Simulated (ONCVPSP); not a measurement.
# How hard is this Te (Z = 52) ONCV potential?

ONCVPSP 4.0.1 input, shortened (lines: element, Z, core and valence counts, functional; n l f; lmax; l rc ep ncon nbas qcut; lloc lpopt rc5 dvloc0; l nproj debl; icmod fcfact rcfact), PBE, scalar-relativistic:

```
  Te 52.00    9    2        4      upf
    1    0    2.00
    2    0    2.00
    2    1    6.00
    3    0    2.00
    3    1    6.00
    3    2   10.00
    4    0    2.00
    4    1    6.00
    4    2   10.00
    5    0    1.00
    5    1    5.00
    2
    0    1.65    0.00    5   10    4.70
    1    2.35    0.00    5    9    3.60
    2    2.25    0.44    4    9    4.10
    4    5    1.55    0.00
    0    2    1.00
    1    2    1.30
    2    2    3.10
    3    2.75    1.40
```

**Question.** For each optimised wave give the share of its norm inside rc, the residual kinetic energy above qcut (Ha) and the cutoffs (Ha) for errors of 10, 1, 0.1 and 0.01 mHa per electron.

**Answer.**

```csv
wave,norm inside rc,residual KE,10 mHa,1 mHa,0.1 mHa,0.01 mHa
5s,0.288,2.0e-03,5.4,39.2,104.9,117.3
s projector 2,0.113,1.9e-04,6.1,8.4,38.4,133.4
5p,0.447,1.3e-03,2.1,7.1,36.8,46.1
p projector 2,0.116,2.4e-03,3.9,7.6,22.6,53.2
d projector 1,0.102,1.7e-04,2.0,3.1,16.7,58.5
d projector 2,0.169,1.9e-02,18.3,72.4,82.9,117.5
```

The occupied waves need 39 Ha and 105 Ha for 1 and 0.1 mHa. Note: ghosts flagged at negative energy: s at -28649.5 eV, s at -25.1 eV; GHOST(+) flagged for p at 94.9 eV, s at 589.4 eV. A true bound ghost makes a file unfit for plane-wave use.

Cost: the ONCVPSP run behind this took 3.2 s of wall time on one thread (processor not recorded).
